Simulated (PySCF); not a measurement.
Input for PySCF:
```python
from pyscf import gto, scf, dft

mol = gto.M(
    atom='''
C    -0.03497032   -0.01969539    0.19630045
C    -0.00793689   -0.02443523    1.38774799
C     0.00968859    0.03347379   -1.22784769
H    -0.05547695   -0.03292513    2.47650136
H     0.00629860    1.06489575   -1.62675152
H     0.92069284   -0.44982475   -1.63696710
H    -0.83005518   -0.52393649   -1.58251036
''',
    basis='sto-3g',
    verbose=3,
)

mf = dft.RKS(mol)
mf.xc = 'tpss'
mf.kernel()
g = mf.nuc_grad_method()
grad = g.kernel()
```

Q: Predict the HOMO energy from PySCF with TPSS/STO-3G, gradient.

A: -4.73 eV

Q: What dipole moment does TPSS/STO-3G, gradient give?

A: 0.52 D

Q: Estimate the nuclear repulsion energy that TPSS/STO-3G, gradient returns for this input.

A: 59.3459 Eh

Q: Give the number of basis functions at the level TPSS/STO-3G, gradient.

A: 19

Q: Predict the Mulliken (on the basis functions themselves) charges in atom order from TPSS/STO-3G, gradient.

A: C1 -0.04, C2 -0.13, C3 -0.23, H4 0.11, H5 0.10, H6 0.10, H7 0.10
